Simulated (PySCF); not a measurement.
C7H7, charge +1, singlet, at a GFN2-xTB geometry (a state made from the parent by changing its charge); PySCF with CCSD/STO-3G.

This input is right and runs as meant.

PySCF was given this input:
```python
from pyscf import gto, scf, cc

mol = gto.Mole()
mol.atom = '''
    C     2.29343534    0.49391118    0.32169268
    C     0.85748871    0.18805975    0.11299353
    C     0.49672912   -1.18720891   -0.05724573
    C    -0.80305290   -1.29931904   -0.21768404
    C    -1.89355458   -0.55593682   -0.27553294
    C    -1.48188375    0.78916309   -0.09897274
    C    -0.16015798    1.13244530    0.08566963
    H     2.61964282    0.14454779    1.30191924
    H     2.91753649    0.00670887   -0.42537173
    H     2.45931238    1.56716492    0.26787323
    H     1.24722224   -1.95776900   -0.03884145
    H    -2.92027566   -0.83484168   -0.42398510
    H    -2.26787000    1.53107843   -0.12032076
    H     0.09040782    2.17642333    0.21320428
'''
mol.basis = 'sto-3g'
mol.charge = 1
mol.verbose = 5
mol.build()

mf = scf.RHF(mol)
mf.kernel()

mycc = cc.CCSD(mf)
mycc.kernel()
print('E(CCSD) = %.10f' % mycc.e_tot)
mf.analyze()
```

It converges to -266.05483 Eh.

Edit:
```diff
 mf = scf.RHF(mol)
-mf.kernel()
```

Question: What happens when this is run?

Answer: The SCF wasn't run ahead of the correlated step. The program accepts it and gives the same energy as the correct input, -266.05483 Eh, so here the slip does no harm.

Edit:
```diff
 mol.atom = '''
+C     2.29343534    0.49391118    0.32169268
```

Question: What does the program do after this edit?

Answer: The line of atom 1 was pasted twice. The program stops before any SCF cycle: `RuntimeError: Ill geometry`.

Edit:
```diff
 '''
-mol.basis = 'sto-3g'
+mol.basis = 'sto-g'
 mol.charge = 1
```

Question: What does the program do after this edit?

Answer: The basis name is misspelt as sto-g. The program stops before any SCF cycle: `pyscf.lib.exceptions.BasisNotFoundError: sto-g`.

Edit:
```diff
 mf = scf.RHF(mol)
-mf.kernel()
+mf.kernel
+print('E =', mf.e_tot)
 print('E(CCSD) = %.10f' % mycc.e_tot)
-mf.analyze()
```

Question: What does the program do after this edit?

Answer: mf.kernel was named but not called. The script prints E = 0, as no SCF has run by then; the correlated step runs the SCF itself and ends at -266.05483 Eh, so the printed SCF energy alone is wrong.
